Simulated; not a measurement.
All-electron atom: U2+ in [Rn] 5f4.

Method: Dirac Kohn-Sham, HCTH/407, spin-unpolarised, spherical densities, point nucleus; open shells fill j = l - 1/2 first; computed with a radial shooting solver on a logarithmic mesh with Libxc functionals.

Energy parts (hartree):
part                       energy
total                 -28096.7687
kinetic                34475.6847
electron-nucleus      -72540.7514
Hartree                10461.8519
exchange-correlation    -493.5539

Orbitals (lengths in bohr, moments of r in powers of bohr; r(max) is where P^2 peaks; r(90%) holds 90 % of the orbital's charge):
orbital  occ.  eigenvalue (hartree)    r(max)      <r^2>  r(90%)       <r^4>
1s1/2       2             -4256.208  0.008114  0.0002615  0.0253   1.956e-07
2s1/2       2             -795.6626   0.04853   0.003853  0.0894  0.00002653
2p1/2       2             -767.2375   0.03464   0.002656  0.0775  0.00001519
2p3/2       4             -626.5218   0.04357   0.003821  0.0910  0.00002869
3s1/2       2             -201.1874    0.1370    0.02492   0.217   0.0009438
3p1/2       2             -188.2871    0.1268    0.02239   0.209   0.0008009
3p3/2       4             -155.8447    0.1445    0.02852   0.235    0.001273
3d3/2       4             -135.4702    0.1111    0.02138   0.210   0.0008049
3d5/2       6             -128.8806    0.1158    0.02301   0.217   0.0009192
4s1/2       2             -51.53153    0.3048     0.1156   0.458     0.01915
4p1/2       2             -45.72206    0.3008     0.1153   0.461     0.01951
4p3/2       4             -37.24946    0.3353     0.1428   0.512     0.02976
4d3/2       4             -28.00889    0.3229     0.1422   0.520     0.03120
4d5/2       6             -26.44851    0.3328     0.1509   0.536     0.03507
4f5/2       6             -14.28385    0.2829     0.1446   0.545     0.03740
4f7/2       8             -13.87647    0.2872     0.1489   0.553     0.03959
5s1/2       2             -11.69958    0.6336     0.4976   0.942      0.3476
5p1/2       2              -9.44459    0.6521     0.5414   0.988      0.4189
5p3/2       4              -7.43891    0.7241     0.6721    1.10      0.6469
5d3/2       4              -4.14676    0.7831     0.8573    1.27       1.116
5d5/2       6              -3.85013    0.8068     0.9148    1.31       1.274
5f5/2       4              -0.51013     1.062      2.862    2.49       19.22
5f7/2       0              -0.48115     1.085      3.083    2.60       22.64
6s1/2       2              -2.13141     1.358      2.464    2.11       8.728
6p1/2       2              -1.49163     1.487      3.115    2.40       14.41
6p3/2       4              -1.17497     1.686      4.074    2.75       24.87
6d3/2       0              -0.49255     2.293      9.141    4.25       135.1
6d5/2       0              -0.47065     2.390      9.879    4.41       156.5
7s1/2       0              -0.52574     3.362      14.48    5.08       293.0
7p1/2       0              -0.39244     3.873      19.37    5.88       528.0
7p3/2       0              -0.34555     4.223      23.22    6.45       760.7

The highest occupied level is 5f5/2 at -13.881 eV. The configuration is held as typed, so some empty levels lie below it. The density falls to 0.001 e/bohr^3 at r = 3.84 bohr. Summed over all electrons, <r^2> = 57.61 bohr^2, which gives a Langevin (diamagnetic) susceptibility term of -45.6 x 10^-6 cm^3/mol. For comparison, the ionisation energy in NIST's Atomic Spectra Database is 19.8 eV (measured). In exact Kohn-Sham theory the highest level is minus the ionisation energy, but local and semilocal functionals leave it too shallow, through self-interaction and a potential that decays too fast; potentials with the right tail come closer.

Beside tabulated values, note that spin-unpolarised runs miss the spin-polarisation part of the exchange energy of open shells.

Timing: the calculation behind this took 0.25 s of wall time on one thread (processor not recorded).
